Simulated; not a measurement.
Results of a calculation; reference values are marked as such.
Bk28+, configuration [Xe] 4f14 5d1.

Level of theory: scalar-relativistic Kohn-Sham, PBE, spin-unpolarised, spherical densities, point nucleus (a radial shooting solver on a logarithmic mesh with Libxc functionals).

Energy parts (eV):
total: -864212.64
kinetic: 1045706.64
electron-nucleus: -2160187.33
Hartree: 263579.39
exchange-correlation: -13311.33

Orbitals (lengths in bohr, moments of r in powers of bohr; r(max) is where P^2 peaks):
orbital  occ.  eigenvalue (eV)    r(max)      <r^2>
1s          2        -133148.0  0.007334  0.0002237
2s          2        -26038.42   0.04435   0.003320
2p          6        -21314.22   0.03857   0.003068
3s          2        -7247.529    0.1260    0.02127
3p          6        -5952.953    0.1302    0.02335
3d         10        -4931.391    0.1067    0.01951
4s          2        -2443.318    0.2791    0.09620
4p          6        -2018.796    0.3009     0.1136
4d         10        -1627.808    0.3027     0.1219
4f         14        -1227.366    0.2589     0.1143
5s          2        -1076.748    0.5587     0.3623
5p          6        -927.2693    0.6138     0.4367
5d          1        -776.8393    0.6621     0.5154

The highest occupied level is 5d at -776.84 eV. The density falls to 0.001 e/bohr^3 at r = 1.47 bohr. Summed over all electrons, <r^2> = 7.955 bohr^2, which gives a Langevin (diamagnetic) susceptibility term of -6.3 x 10^-6 cm^3/mol. For comparison, the ionisation energy in NIST's Atomic Spectra Database is 800 eV (theoretical). In exact Kohn-Sham theory the highest level is minus the ionisation energy, but local and semilocal functionals leave it too shallow, through self-interaction and a potential that decays too fast; potentials with the right tail come closer.

Beside tabulated values, note that spin-unpolarised runs miss the spin-polarisation part of the exchange energy of open shells, and scalar-relativistic runs lack spin-orbit coupling.

Cost: the run behind this took 0.15 s (wall time) on one thread (processor not recorded).
